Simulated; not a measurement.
A structure relaxed at PBE-D4/def2-SVP, charge 0, singlet:

```xyz
14

C     0.254   -1.253   -1.360
C    -0.869   -0.509    1.572
C     0.914    1.626   -0.063
Ge   -0.435    0.197   -0.217
H    -1.730    0.785   -0.861
H    -0.500   -2.057   -1.472
H     1.169   -1.692   -0.914
H     0.508   -0.871   -2.369
H    -1.261    0.294    2.227
H     0.038   -0.935    2.047
H    -1.634   -1.308    1.504
H     0.542    2.450    0.579
H     1.158    2.045   -1.059
H     1.846    1.228    0.386
```

**Question.** Give its formula, name or SMILES and point group.

**Answer.** GeHMe3 (C₃H₁₀Ge). Point group C3v (tolerance 0.1 Å).

**Question.** Summarise the bond lengths by kind (pairs closer than 1.2 times the sum of covalent radii, bridged metal pairs left out).

**Answer.** 3 × C–Ge 1.97 Å; 9 × C–H 1.11 Å; 1 × Ge–H 1.56 Å.

The PBE-D4/def2-SVP relaxation behind this (14 atoms in its input) took 4.2 s of wall time on 4 threads of Arm Neoverse V1. The host was shared, and the program was a development build.
